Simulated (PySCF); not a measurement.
## Db¹⁰⁰⁺: ionisation energy

Db¹⁰⁰⁺ [He] 2s2 2p1 [2p1/2^1, M_J = 1/2] → Db¹⁰¹⁺ [He] 2s2, as a difference of total energies. Calculation: PySCF 2.14, in an uncontracted even-tempered set (15 s from 120 bohr⁻², ratio 2.4; 14 p from 150 bohr⁻², ratio 2.4; 5 d from 470 bohr⁻², ratio 2.6; 4 f from 710 bohr⁻², ratio 2.6); the two-component X2C-1e Hamiltonian. Correlated levels: nothing frozen; the 24 highest virtual spinors dropped. "Screened" scales the spin-orbit matrix elements by Boettger's factors to mimic the two-electron term; Breit and QED terms are absent.

```csv
method,ionisation energy (eV)
GHF (spin-free),38414.4
GMP2 (spin-free),38414.9
GHF (screened spin-orbit),44581.8
GMP2 (screened spin-orbit),44578.3
```

Q: How much does correlation contribute at GMP2 (screened spin-orbit)?

A: 44578.3 − (44581.8) = -3.5 eV, measured against GHF (screened spin-orbit).

For this ion Breit and QED terms and the two-electron picture change, all absent here, outweigh the correlation shift from GHF to GMP2.

The spin-free rows lack the spin-orbit shift.

For comparison: 44500 ± 500 eV (theoretical estimate listed by NIST; NIST Atomic Spectra Database, ionization energies).
